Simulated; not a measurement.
**Molecular dynamics of CH₈BNO**

The input (input.yaml):

```yaml
crystal:
  periodic: [false, false, false]
  atoms:
    - { symbol: B, position_ang: [-0.248596, 0.133577, 0.367916] }
    - { symbol: "N", position_ang: [0.255477, 0.112654, 1.866157] }
    - { symbol: H, position_ang: [-0.33626, -0.328405, 2.542055] }
    - { symbol: H, position_ang: [1.205373, -0.161813, 2.023127] }
    - { symbol: H, position_ang: [0.566114, -0.228318, -0.430543] }
    - { symbol: H, position_ang: [-1.366866, -0.289801, 0.24645] }
    - { symbol: O, position_ang: [-0.278793, 1.73044, 0.438273] }
    - { symbol: C, position_ang: [-1.461221, 2.450474, 0.207681] }
    - { symbol: H, position_ang: [-1.733463, 2.362407, -0.835697] }
    - { symbol: H, position_ang: [-2.278847, 2.074981, 0.814958] }
    - { symbol: H, position_ang: [-1.288098, 3.493312, 0.441126] }
    - { symbol: H, position_ang: [0.026678, 1.366095, 1.514698] }
basis:
  gaussian: { orbitals: "6-31G*" }
hamiltonian:
  xc: hf
md:
  timestep: 0.5
  n_steps: 200
  ensemble: nve
  temperature: 100.0
  initial_velocities: maxwell_boltzmann
  seed: 8177
```

Run as:

```bash
$ dft run input.yaml --threads 1 --pin off --max-ram 2048MiB --backend cpu --events-out ev --progress --plain --runs-dir out
```

It starts at the highest image of a converged band. Of that band: Neighbouring images differ by up to 1.5 eV, so the band resolves the path poorly. A vibrational analysis at the climbing image gives one clearly imaginary mode, 1840i cm⁻¹: a first-order saddle point.

Output, in part (one step line in 3, the closing report, with atoms numbered from 0):

```
md step     0: t =     0.00 fs  T =   100.0 K  F+E_penalty+E_count = -5346.63628750 eV  E_kin = 0.129260 eV  conserved = -5346.50702750 eV  (32 SCF iters)
md step     3: t =     1.50 fs  T =    83.6 K  F+E_penalty+E_count = -5346.61458710 eV  E_kin = 0.108009 eV  conserved = -5346.50657788 eV  (26 SCF iters)
md step     6: t =     3.00 fs  T =    71.9 K  F+E_penalty+E_count = -5346.59924003 eV  E_kin = 0.092879 eV  conserved = -5346.50636124 eV  (25 SCF iters)
md step     9: t =     4.50 fs  T =    86.3 K  F+E_penalty+E_count = -5346.61816078 eV  E_kin = 0.111562 eV  conserved = -5346.50659910 eV  (32 SCF iters)
md step    12: t =     6.00 fs  T =   115.6 K  F+E_penalty+E_count = -5346.65537497 eV  E_kin = 0.149400 eV  conserved = -5346.50597465 eV  (32 SCF iters)
md step    15: t =     7.50 fs  T =   220.7 K  F+E_penalty+E_count = -5346.79064605 eV  E_kin = 0.285272 eV  conserved = -5346.50537433 eV  (32 SCF iters)
md step    18: t =     9.00 fs  T =   449.6 K  F+E_penalty+E_count = -5347.08933774 eV  E_kin = 0.581200 eV  conserved = -5346.50813812 eV  (31 SCF iters)
md step    21: t =    10.50 fs  T =   584.2 K  F+E_penalty+E_count = -5347.26484804 eV  E_kin = 0.755115 eV  conserved = -5346.50973270 eV  (33 SCF iters)
md step    24: t =    12.00 fs  T =   683.0 K  F+E_penalty+E_count = -5347.38919260 eV  E_kin = 0.882864 eV  conserved = -5346.50632884 eV  (31 SCF iters)
md step    27: t =    13.50 fs  T =   855.2 K  F+E_penalty+E_count = -5347.61830861 eV  E_kin = 1.105451 eV  conserved = -5346.51285764 eV  (31 SCF iters)
md step    30: t =    15.00 fs  T =   669.7 K  F+E_penalty+E_count = -5347.37218236 eV  E_kin = 0.865676 eV  conserved = -5346.50650671 eV  (31 SCF iters)
md step    33: t =    16.50 fs  T =   609.9 K  F+E_penalty+E_count = -5347.29325197 eV  E_kin = 0.788382 eV  conserved = -5346.50486967 eV  (31 SCF iters)
md step    36: t =    18.00 fs  T =   857.5 K  F+E_penalty+E_count = -5347.61747601 eV  E_kin = 1.108437 eV  conserved = -5346.50903930 eV  (30 SCF iters)
md step    39: t =    19.50 fs  T =   976.6 K  F+E_penalty+E_count = -5347.77749553 eV  E_kin = 1.262406 eV  conserved = -5346.51508981 eV  (30 SCF iters)
md step    42: t =    21.00 fs  T =   754.9 K  F+E_penalty+E_count = -5347.47774899 eV  E_kin = 0.975787 eV  conserved = -5346.50196169 eV  (31 SCF iters)
md step    45: t =    22.50 fs  T =   924.3 K  F+E_penalty+E_count = -5347.70995648 eV  E_kin = 1.194804 eV  conserved = -5346.51515259 eV  (31 SCF iters)
md step    48: t =    24.00 fs  T =   717.4 K  F+E_penalty+E_count = -5347.43468985 eV  E_kin = 0.927286 eV  conserved = -5346.50740347 eV  (31 SCF iters)
md step    51: t =    25.50 fs  T =   541.5 K  F+E_penalty+E_count = -5347.20433003 eV  E_kin = 0.699928 eV  conserved = -5346.50440194 eV  (32 SCF iters)
md step    54: t =    27.00 fs  T =   721.4 K  F+E_penalty+E_count = -5347.44096540 eV  E_kin = 0.932513 eV  conserved = -5346.50845221 eV  (30 SCF iters)
md step    57: t =    28.50 fs  T =   834.0 K  F+E_penalty+E_count = -5347.59311261 eV  E_kin = 1.078029 eV  conserved = -5346.51508383 eV  (31 SCF iters)
md step    60: t =    30.00 fs  T =   640.3 K  F+E_penalty+E_count = -5347.32941402 eV  E_kin = 0.827664 eV  conserved = -5346.50174997 eV  (32 SCF iters)
md step    63: t =    31.50 fs  T =   856.0 K  F+E_penalty+E_count = -5347.62166317 eV  E_kin = 1.106421 eV  conserved = -5346.51524235 eV  (31 SCF iters)
md step    66: t =    33.00 fs  T =   679.3 K  F+E_penalty+E_count = -5347.38509784 eV  E_kin = 0.878003 eV  conserved = -5346.50709504 eV  (31 SCF iters)
md step    69: t =    34.50 fs  T =   549.5 K  F+E_penalty+E_count = -5347.21454919 eV  E_kin = 0.710266 eV  conserved = -5346.50428322 eV  (32 SCF iters)
md step    72: t =    36.00 fs  T =   773.1 K  F+E_penalty+E_count = -5347.50785050 eV  E_kin = 0.999255 eV  conserved = -5346.50859504 eV  (32 SCF iters)
md step    75: t =    37.50 fs  T =   910.6 K  F+E_penalty+E_count = -5347.69174030 eV  E_kin = 1.177044 eV  conserved = -5346.51469679 eV  (30 SCF iters)
md step    78: t =    39.00 fs  T =   735.9 K  F+E_penalty+E_count = -5347.45363966 eV  E_kin = 0.951161 eV  conserved = -5346.50247826 eV  (31 SCF iters)
md step    81: t =    40.50 fs  T =   910.8 K  F+E_penalty+E_count = -5347.69251497 eV  E_kin = 1.177288 eV  conserved = -5346.51522737 eV  (31 SCF iters)
md step    84: t =    42.00 fs  T =   668.2 K  F+E_penalty+E_count = -5347.37142850 eV  E_kin = 0.863778 eV  conserved = -5346.50765096 eV  (31 SCF iters)
md step    87: t =    43.50 fs  T =   426.9 K  F+E_penalty+E_count = -5347.05587942 eV  E_kin = 0.551863 eV  conserved = -5346.50401602 eV  (32 SCF iters)
md step    90: t =    45.00 fs  T =   568.0 K  F+E_penalty+E_count = -5347.24181400 eV  E_kin = 0.734201 eV  conserved = -5346.50761309 eV  (32 SCF iters)
md step    93: t =    46.50 fs  T =   720.7 K  F+E_penalty+E_count = -5347.44590023 eV  E_kin = 0.931567 eV  conserved = -5346.51433373 eV  (31 SCF iters)
md step    96: t =    48.00 fs  T =   581.4 K  F+E_penalty+E_count = -5347.25381968 eV  E_kin = 0.751464 eV  conserved = -5346.50235574 eV  (32 SCF iters)
md step    99: t =    49.50 fs  T =   810.9 K  F+E_penalty+E_count = -5347.56273421 eV  E_kin = 1.048226 eV  conserved = -5346.51450802 eV  (31 SCF iters)
md step   102: t =    51.00 fs  T =   689.0 K  F+E_penalty+E_count = -5347.39887134 eV  E_kin = 0.890558 eV  conserved = -5346.50831348 eV  (31 SCF iters)
md step   105: t =    52.50 fs  T =   504.2 K  F+E_penalty+E_count = -5347.15651498 eV  E_kin = 0.651763 eV  conserved = -5346.50475205 eV  (32 SCF iters)
md step   108: t =    54.00 fs  T =   629.6 K  F+E_penalty+E_count = -5347.32103843 eV  E_kin = 0.813760 eV  conserved = -5346.50727829 eV  (32 SCF iters)
md step   111: t =    55.50 fs  T =   782.2 K  F+E_penalty+E_count = -5347.52586052 eV  E_kin = 1.011129 eV  conserved = -5346.51473133 eV  (31 SCF iters)
md step   114: t =    57.00 fs  T =   579.6 K  F+E_penalty+E_count = -5347.25149610 eV  E_kin = 0.749151 eV  conserved = -5346.50234468 eV  (32 SCF iters)
md step   117: t =    58.50 fs  T =   732.9 K  F+E_penalty+E_count = -5347.46169213 eV  E_kin = 0.947292 eV  conserved = -5346.51440003 eV  (30 SCF iters)
md step   120: t =    60.00 fs  T =   585.7 K  F+E_penalty+E_count = -5347.26529099 eV  E_kin = 0.757131 eV  conserved = -5346.50815989 eV  (32 SCF iters)
md step   123: t =    61.50 fs  T =   406.0 K  F+E_penalty+E_count = -5347.02910735 eV  E_kin = 0.524811 eV  conserved = -5346.50429616 eV  (33 SCF iters)
md step   126: t =    63.00 fs  T =   588.3 K  F+E_penalty+E_count = -5347.26815301 eV  E_kin = 0.760458 eV  conserved = -5346.50769482 eV  (33 SCF iters)
md step   129: t =    64.50 fs  T =   788.4 K  F+E_penalty+E_count = -5347.53279529 eV  E_kin = 1.019135 eV  conserved = -5346.51366063 eV  (31 SCF iters)
md step   132: t =    66.00 fs  T =   721.9 K  F+E_penalty+E_count = -5347.43733150 eV  E_kin = 0.933151 eV  conserved = -5346.50418021 eV  (31 SCF iters)
md step   135: t =    67.50 fs  T =   885.1 K  F+E_penalty+E_count = -5347.65777544 eV  E_kin = 1.144107 eV  conserved = -5346.51366830 eV  (32 SCF iters)
md step   138: t =    69.00 fs  T =   709.5 K  F+E_penalty+E_count = -5347.42520638 eV  E_kin = 0.917114 eV  conserved = -5346.50809199 eV  (32 SCF iters)
md step   141: t =    70.50 fs  T =   503.9 K  F+E_penalty+E_count = -5347.15602853 eV  E_kin = 0.651304 eV  conserved = -5346.50472438 eV  (33 SCF iters)
md step   144: t =    72.00 fs  T =   611.4 K  F+E_penalty+E_count = -5347.29703890 eV  E_kin = 0.790251 eV  conserved = -5346.50678778 eV  (33 SCF iters)
md step   147: t =    73.50 fs  T =   805.6 K  F+E_penalty+E_count = -5347.55461537 eV  E_kin = 1.041366 eV  conserved = -5346.51324923 eV  (32 SCF iters)
md step   150: t =    75.00 fs  T =   682.9 K  F+E_penalty+E_count = -5347.38700639 eV  E_kin = 0.882740 eV  conserved = -5346.50426684 eV  (33 SCF iters)
md step   153: t =    76.50 fs  T =   819.1 K  F+E_penalty+E_count = -5347.57144375 eV  E_kin = 1.058809 eV  conserved = -5346.51263487 eV  (32 SCF iters)
md step   156: t =    78.00 fs  T =   747.2 K  F+E_penalty+E_count = -5347.47572599 eV  E_kin = 0.965777 eV  conserved = -5346.50994915 eV  (33 SCF iters)
md step   159: t =    79.50 fs  T =   501.7 K  F+E_penalty+E_count = -5347.15286648 eV  E_kin = 0.648436 eV  conserved = -5346.50443063 eV  (33 SCF iters)
md step   162: t =    81.00 fs  T =   599.6 K  F+E_penalty+E_count = -5347.28118588 eV  E_kin = 0.775016 eV  conserved = -5346.50616960 eV  (33 SCF iters)
md step   165: t =    82.50 fs  T =   849.9 K  F+E_penalty+E_count = -5347.61250976 eV  E_kin = 1.098597 eV  conserved = -5346.51391280 eV  (32 SCF iters)
md step   168: t =    84.00 fs  T =   761.2 K  F+E_penalty+E_count = -5347.48838509 eV  E_kin = 0.983917 eV  conserved = -5346.50446838 eV  (33 SCF iters)
md step   171: t =    85.50 fs  T =   901.2 K  F+E_penalty+E_count = -5347.67742161 eV  E_kin = 1.164832 eV  conserved = -5346.51258928 eV  (32 SCF iters)
md step   174: t =    87.00 fs  T =   829.3 K  F+E_penalty+E_count = -5347.58171421 eV  E_kin = 1.071936 eV  conserved = -5346.50977783 eV  (33 SCF iters)
md step   177: t =    88.50 fs  T =   595.1 K  F+E_penalty+E_count = -5347.27429673 eV  E_kin = 0.769289 eV  conserved = -5346.50500776 eV  (33 SCF iters)
md step   180: t =    90.00 fs  T =   646.4 K  F+E_penalty+E_count = -5347.34208728 eV  E_kin = 0.835581 eV  conserved = -5346.50650639 eV  (33 SCF iters)
md step   183: t =    91.50 fs  T =   817.8 K  F+E_penalty+E_count = -5347.57024944 eV  E_kin = 1.057078 eV  conserved = -5346.51317188 eV  (32 SCF iters)
md step   186: t =    93.00 fs  T =   690.8 K  F+E_penalty+E_count = -5347.39699720 eV  E_kin = 0.892875 eV  conserved = -5346.50412237 eV  (31 SCF iters)
md step   189: t =    94.50 fs  T =   827.2 K  F+E_penalty+E_count = -5347.58110741 eV  E_kin = 1.069260 eV  conserved = -5346.51184730 eV  (32 SCF iters)
md step   192: t =    96.00 fs  T =   797.1 K  F+E_penalty+E_count = -5347.54051263 eV  E_kin = 1.030384 eV  conserved = -5346.51012876 eV  (32 SCF iters)
md step   195: t =    97.50 fs  T =   583.9 K  F+E_penalty+E_count = -5347.25989345 eV  E_kin = 0.754777 eV  conserved = -5346.50511655 eV  (33 SCF iters)
md step   198: t =    99.00 fs  T =   649.9 K  F+E_penalty+E_count = -5347.34635524 eV  E_kin = 0.840029 eV  conserved = -5346.50632656 eV  (33 SCF iters)
md step   200: t =   100.00 fs  T =   812.1 K  F+E_penalty+E_count = -5347.56065288 eV  E_kin = 1.049701 eV  conserved = -5346.51095197 eV  (33 SCF iters)
Total energy: -5347.56065288 eV, -196.5192292865 hartree
Atom 0 at    -0.562068     0.601397    -0.082556 Å, force     0.716514     0.504100    -0.083356 eV/Å
Atom 1 at     0.862114    -0.629875     2.972059 Å, force     1.597891    -2.309132    -0.464950 eV/Å
Atom 2 at     0.792047    -1.449411     2.340419 Å, force    -1.323915     0.996458     0.658388 eV/Å
Atom 3 at     1.880625    -0.776437     3.073224 Å, force    -0.895128     1.200572     0.826277 eV/Å
Atom 4 at     0.508376     0.176370    -0.282766 Å, force     0.399979    -0.719461    -0.127588 eV/Å
Atom 5 at    -1.478909    -0.070175     0.193293 Å, force    -0.684251    -0.144673     0.183343 eV/Å
Atom 6 at    -0.580754     1.923826    -0.234818 Å, force     0.053794     0.294725    -0.087717 eV/Å
Atom 7 at    -1.618362     2.812669    -0.027536 Å, force    -1.462220     0.253410     0.028856 eV/Å
Atom 8 at    -1.904583     3.304790    -0.964619 Å, force     0.293303    -0.260702     0.264322 eV/Å
Atom 9 at    -2.531727     2.331548     0.371837 Å, force     0.684666     0.150562    -0.172080 eV/Å
Atom 10 at    -1.303334     3.583753     0.666207 Å, force     0.039851    -0.096300     0.010977 eV/Å
Atom 11 at     0.429319    -0.896142     3.868186 Å, force     0.579516     0.130440    -1.036472 eV/Å
Dipole moment:    -0.127556    -0.248292     0.255427 e Å
```

The run went to its last step. The conserved energy stayed within 0.69 meV per atom of its start (net change -0.33 meV per atom), so the integration is sound. The kinetic energy rose, since the run started high on the potential surface and went downhill. It ends in pieces (CH5BO + H3N), so much of that is their flight and rotation, not heat. A run of 0.1 ps of so small a system gives no equilibrium averages. The orbitals stay closed-shell, which can raise the energy where a bond breaks towards radicals; this wasn't checked here.

Between its relaxed ends the band would form B1–O7, N2–H12 and break O7–H12. These pairs go: B1–O7 1.60 → 1.33 Å, N2–H12 1.32 → 1.03 Å, O7–H12 1.18 → 5.08 Å. In the last frame they stand as after the step (other bonds may differ from the relaxed reactants and products). Also parted: B1–N2 1.58 → 3.59 Å. It ends as CH5BO + H3N. Pairs count as bonded within 1.25 times the sum of covalent radii (0.12 Å more for H–H).

Last frame:

```xyz
12
Properties=species:S:1:pos:R:3
B -0.562 0.601 -0.083
N 0.862 -0.630 2.972
H 0.792 -1.449 2.340
H 1.881 -0.776 3.073
H 0.508 0.176 -0.283
H -1.479 -0.070 0.193
O -0.581 1.924 -0.235
C -1.618 2.813 -0.028
H -1.905 3.305 -0.965
H -2.532 2.332 0.372
H -1.303 3.584 0.666
H 0.429 -0.896 3.868
```

Time of the run: 3.1 min on 1 thread of Arm Neoverse V2 (shared host), peak memory 0.15 GiB.
